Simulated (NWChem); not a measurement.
System: AlH2SClF2; SMILES of its parts S.[F][Al]([F])[Cl]

```xyz
7

Al     0.5541     0.2472    -0.0086
F      1.4065    -0.0667    -1.3947
F      1.3256    -0.0536     1.4298
Cl    -0.8953     1.7891    -0.0278
S     -0.9432    -1.7607    -0.0731
H     -0.0283    -2.6955     0.2631
H     -1.4529    -1.6789     1.1738
```
Atoms are numbered in this order, from 1.

Results from NWChem. Pople sets run with spherical d functions. Medium grid unless said otherwise, to which SCAN and Minnesota functionals are sensitive. All runs use the structure optimised with B3LYP/6-31G* (spherical d). Hybrids' shares of exact exchange are those that their runs print; pure functionals count as 0. The functionals differ in more than this share.

```
row               share of exact exchange  orbital gap (eV)
----------------  -----------------------  ----------------
PBE/6-31G*                           0.00              5.52
M06-L/6-31G*                         0.00              6.17
B3LYP/6-31G*                         0.20          withheld
r2SCAN0/6-31G*                       0.25              8.42
BHandHLYP/6-31G*                     0.50             10.39
```

**Question.** Fit a straight line of the last column on the one before it, predict the withheld value, and compare with the run.

**Answer.** 
1. Means of the 4 shown rows: x = 0.188, y = 7.625. Slope Σ(x − x̄)(y − ȳ)/Σ(x − x̄)² = 1.581/0.1719 = 9.200; intercept 5.900.
2. The shown rows scatter about the line by 0.264 (root mean square); the largest residual is -0.38, at PBE/6-31G*.
3. At x = 0.20 (B3LYP/6-31G*; inside the shown range) the line gives 7.74.
4. The run gives 7.44, -0.30 from the line, 1.1 times the scatter.
